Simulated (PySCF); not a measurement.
# Whose spectrum? (helicene)

All values: TDA PBE0/6-31G*, gas phase, PySCF SCF with an in-house response code, fitting set def2-universal-JFIT up to Ne and JKFIT beyond, grid level 1 (kernel 0), vertical, one conformer each, geometries GFN2-xTB; core orbitals frozen in the response, virtual orbitals above 1.5 Eh left out. The lowest 6 singlets were sought, and the brightest is taken among them. The runs took 0.3 to 10 CPU minutes each on shared server CPUs.

One system has its HOMO at -5.78 eV, its LUMO at -1.18 eV and these singlet states:

| state | eV | f |
| --- | --- | --- |
| S1 | 3.81 | 0.000 |
| S2 | 4.05 | 0.022 |
| S3 | 4.80 | 0.088 |
| S4 | 4.83 | 1.022 |
| S5 | 4.93 | 0.059 |
| S6 | 4.99 | 0.067 |

Question: Which is it?
A. c1ccc2c(c1)ccc1ccc3ccc4ccc5ccc6ccc7ccc8ccccc8c7c6c5c4c3c12 (C38H22)
B. c1ccc2c(c1)ccc1ccc3ccccc3c12 (C18H12)
C. c1ccc2c(c1)ccc1ccc3ccc4ccc5ccc6ccc7ccc8ccc9ccc%10ccccc%10c9c8c7c6c5c4c3c12 (C46H26)
D. c1ccc2c(c1)ccc1ccc3ccc4ccc5ccc6ccc7ccc8ccc9ccc%10ccc%11ccccc%11c%10c9c8c7c6c5c4c3c12 (C50H28)
E. c1ccc2c(c1)ccc1ccc3ccc4ccccc4c3c12 (C22H14)

Answer: B.

Question: How do the candidates compare?

Answer: 
```csv
system,HOMO / eV,LUMO / eV,S1 / eV,f(S1),brightest state sought / eV
c1ccc2c(c1)ccc1ccc3ccc4ccc5ccc6ccc7ccc8ccc9ccc%10ccc%11ccccc%11c%10c9c8c7c6c5c4c3c12,-4.97,-1.55,2.67,0.033,2.88
c1ccc2c(c1)ccc1ccc3ccc4ccc5ccc6ccc7ccc8ccc9ccc%10ccccc%10c9c8c7c6c5c4c3c12,-5.20,-1.49,2.88,0.031,2.88
c1ccc2c(c1)ccc1ccc3ccc4ccc5ccc6ccc7ccc8ccccc8c7c6c5c4c3c12,-5.39,-1.55,3.00,0.000,3.12
c1ccc2c(c1)ccc1ccc3ccc4ccccc4c3c12,-5.76,-1.19,3.55,0.001,4.14
c1ccc2c(c1)ccc1ccc3ccccc3c12,-5.78,-1.18,3.81,0.000,4.83
```

Hardware used for the timed runs behind this: 4 threads of Arm Neoverse V1. The hosts were shared with other jobs.
